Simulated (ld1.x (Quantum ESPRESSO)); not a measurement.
Building the RRKJ potential for Es (LDA (PZ), scalar-relativistic).

ld1.x (Quantum ESPRESSO) 7.5 input, shortened:

```
&input
   title='Es', zed=99., rel=1, dft='PZ', iswitch=3,
   config='[Rn] 5f11 6d0.5 7s1.5 7p0'
 /
 &inputp
   pseudotype=2, tm=.false., rho0=0.01, lloc=0,
   nlcc=.true., rcore=1.25
 /
4
6P  2  1   6.00   0.00  2.80  2.80  0.0
6D  3  2   0.50   0.00  4.15  4.15  0.0
5F  4  3  11.00   0.00  1.45  1.45  0.0
7S  1  0   1.50   0.00  2.55  2.55  0.0
 &test
   configts(1)='5f11 6p6 6d0.5 7s1.5 7p0'
 /
```

Poles of the logarithmic derivatives, all-electron (AE) and pseudo (PS). s: poles at 0.1, 2.9 (AE) and 0.1, 1.8, 3.9 (PS) Ry. p: poles at 0.9, 4.0 (AE) and 1.1, 4.8 (PS) Ry. d: poles at 0.2, 2.2 (AE) and 0.2, 2.6 (PS) Ry. f: poles at -0.3, 1.6, 4.3 (AE) and -0.3, 1.9 (PS) Ry. Test radius 4.48 bohr.

* Cutoffs needed: 100 Ry and 140 Ry (the cutoffs (Ry, on a coarse ladder) from which the occupation-weighted sum of valence levels, in a spherical-Bessel basis at the reference potential, stays within 10 and 1 mRy of its value at 400 Ry)
* Ghost test: no extra level below or beside the all-electron valence levels (p, d, f, s tested) (spherical-Bessel basis up to 400 Ry, 20 bohr box)
* Largest excitation error: -1405 meV (all-electron minus pseudo) for 5f9 6p6 6d0 7s0 7p0, out of 7 test configurations

Run time: the calculation behind this took 4.7 s of wall time on one thread (processor not recorded).
